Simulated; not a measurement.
Results of a calculation; reference values are marked as such.
Initial-state core-level shifts of the radon ion Rn+ when its valence configuration changes from [Hg] 6p5. Level of theory: scalar-relativistic Kohn-Sham, PBE, spin-polarised, spherical densities, finite nucleus; open shells are filled with parallel spins first (spin-orbit coupling, left out, can overturn this in heavy ions); Fermi nuclear charge, rms radius 5.6915 fm (a radial shooting solver on a logarithmic mesh with Libxc functionals). Shifts are changes of the shell-averaged eigenvalues in eV (positive: less bound); the change of the density at the nucleus, which sets a Mossbauer isomer shift, is in e/bohr^3, on a base of 4.094e+06.

valence,1s,3d,4d,5p,density at nucleus
[Xe] 4f14 5d9 6s2 6p6,-7.250,-7.390,-7.100,-5.884,+125.4
[Xe] 4f14 5d9.5 6s2 6p5.5,-3.621,-3.690,-3.550,-2.956,+62.3
[Xe] 4f13 5d10 6s2 6p6,-24.058,-28.096,-22.444,-9.781,+434.8
[Xe] 4f14 5d10 6s1.5 6p5.5,-0.902,-0.894,-0.892,-0.860,-276.6
[Xe] 4f13.5 5d9.5 6s2 6p6,-15.609,-17.681,-14.754,-7.840,+279.2

Run times: 6 timed runs behind this took 0.29 to 0.3 s of wall time each (median 0.29 s), on one thread (processor not recorded).
